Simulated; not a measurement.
Isolated molecules relaxed with PBE0-D4/def2-TZVP; ΔE leaves out vibrations. CBS: MP2 limit from def2 TZ/QZ plus the TZ coupled-cluster correction, frozen cores. This one scheme is used for every species. Functionals use def2-TZVPP. B3LYP here is the variant with VWN-RPA as its local correlation; programs differ in this. Each species was taken in one conformer, which may not be the lowest.

Reaction (formal exchange of groups at the Al–S bond): `C[S][AlH][OH]` + `C[SiH3]` → `C[SiH2][AlH][OH]` + CH₃SH

**Question.** Is it downhill or uphill in electronic energy at CCSD(T)/CBS, and by how much? (Best estimate.)

**Answer.** The program gave: Uphill: ΔE = +112.4 kJ/mol.

**Question.** What do these levels give: PBE-D4, BLYP-D4, PBE0-D4, B2PLYP, revPBE, B3LYP, r2SCAN0, BHLYP, LC-ωPBE, MP2/def2-SVP, CCSD(T)/def2-SVP, MP2/def2-QZVPP? (An estimate is asked.)

**Answer.** Computed: PBE-D4 99.4, BLYP-D4 107.3, PBE0-D4 103.4, B2PLYP 113.4, revPBE 97.1, B3LYP 108.5, r2SCAN0 113.6, BHLYP 114.0, LC-ωPBE 106.3, MP2/def2-SVP 117.1, CCSD(T)/def2-SVP 108.0, MP2/def2-QZVPP 121.6 kJ/mol.

Largest T1 diagnostic among the species: 0.012.

Leaving LDA and LC-ωPBE aside and taking each functional with its dispersion term where it has one, the values, not all of them listed here, spread over 15.8 kJ/mol, from PBE-D4 to ωB97M-V. LDA lies +3.0 kJ/mol from PBE without D4. From BLYP to BHLYP (50 % exact exchange), in def2-TZVPP and without D4, ΔE moves by +8.9 kJ/mol.

Wall-clock times of runs on species here (6 to 11 atoms): BLYP-D4/def2-TZVPP single point (4 runs), 0.3 to 3.4 s each on 2 to 4 threads; PBE0-D4/def2-TZVPP single point (4 runs), 0.35 to 4.7 s each on 2 to 4 threads; CCSD(T)/def2-QZVPP single point, 14 s on 4 threads; PBE0-D4/def2-TZVP vibrational analysis (4 runs), 7.5 s to 2.5 min each on 2 to 4 threads. They ran on various Arm Neoverse and Intel Xeon processors. The hosts were shared with other jobs. The program was a development build.
